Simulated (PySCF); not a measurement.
Geometry:
```csv
atom,x (Å),y (Å),z (Å)
W1,-1.186,0.032,-0.892
N2,-1.224,-0.031,0.847
C3,-0.749,-0.077,2.182
H4,-0.252,0.869,2.456
H5,-1.584,-0.237,2.884
H6,-0.023,-0.896,2.323
N7,0.476,0.033,-1.399
C8,1.890,0.026,-1.314
H9,2.334,-0.118,-2.313
H10,2.262,0.983,-0.910
H11,2.250,-0.786,-0.659
Cl12,-2.045,2.080,-1.514
Cl13,-2.118,-1.931,-1.670
```

Geometry: PBE0-D3(BJ)/def2-SVP; GIAO absolute shieldings from PySCF 2.14, gas phase, scalar relativity only through the core potential, averaged over equivalent atoms.

At PBE0/pcSseg-1 (def2-TZVP on W) (186 basis functions, 72 s wall time on 1 thread of an Arm Neoverse N1, shared host):
```json
{"atoms": "N2/N7", "σ (ppm)": "-140.4"}
{"atoms": "C3/C8", "σ (ppm)": "134.7"}
{"atoms": "H4/H5/H6/H9/H10/H11", "σ (ppm)": "27.33"}
{"atoms": "Cl12/Cl13", "σ (ppm)": "732.9"}
```

Question: What do these become at wB97X-D/pcSseg-1 (def2-TZVP on W)?

Answer: 
| atoms | σ at wB97X-D/pcSseg-1 (def2-TZVP on W) | change |
| --- | --- | --- |
| N2/N7 | -141.0 | -0.6 |
| C3/C8 | 135.7 | +1.0 |
| H4/H5/H6/H9/H10/H11 | 27.55 | +0.22 |
| Cl12/Cl13 | 766.0 | +33.1 |

The largest change is at Cl12/Cl13 (chlorine bonded to W). Cost: 186 basis functions, 71 s wall time on 1 thread of an Arm Neoverse N1, shared host.

W is described by an effective core potential, so it has no shielding of its own here; spin–orbit effects on the atoms bonded to it, which can be large, are absent, and the values of these neighbours are rough.
